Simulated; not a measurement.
The same ligand exchange along the group B, Ga, In.

Isolated molecules relaxed with PBE0-D4/def2-TZVP; ΔE leaves out vibrations. CCSD(T)/CBS is the MP2 limit (def2-TZVPP, def2-QZVPP) plus CCSD(T) − MP2 in def2-TZVPP, frozen cores. This one scheme is used for every species. DFT in def2-TZVPP. def2 core potentials past Kr. For Ga, In outer-core shells are correlated without core-valence functions, which leaves a few kJ/mol of doubt a bond. Scalar relativity is left out up to krypton. Close contacts that the SMILES don't draw, and that count in the energies: O···B 1.75 Å in `BC(C)=O`.

| reaction | CCSD(T)/CBS(def2) (kJ/mol) |
| --- | --- |
| `BC(C)=O` + `C=N` → `BN=C` + acetaldehyde | ? |
| `C[C](=O)[GaH2]` + `C=N` → `C=[N][GaH2]` + acetaldehyde | -47 |
| `C[C](=O)[InH2]` + `C=N` → `C=[N][InH2]` + acetaldehyde | -20 |

(1) Fill in the missing values. (An estimate is asked.)

Largest T1 diagnostic: 0.018, for `C[C](=O)[InH2]`.

## Answers

(1) The calculation gave: `BC(C)=O` + `C=N` → `BN=C` + acetaldehyde: -115.2 kJ/mol.

Wall times of runs on species here: PBE0-D4/def2-TZVP vibrational analysis (8 runs), 11 s to 5.1 min each. They ran on 2 to 4 threads of various AMD EPYC, Arm Neoverse and Intel Xeon processors (where recorded). Some shared hosts; development build.
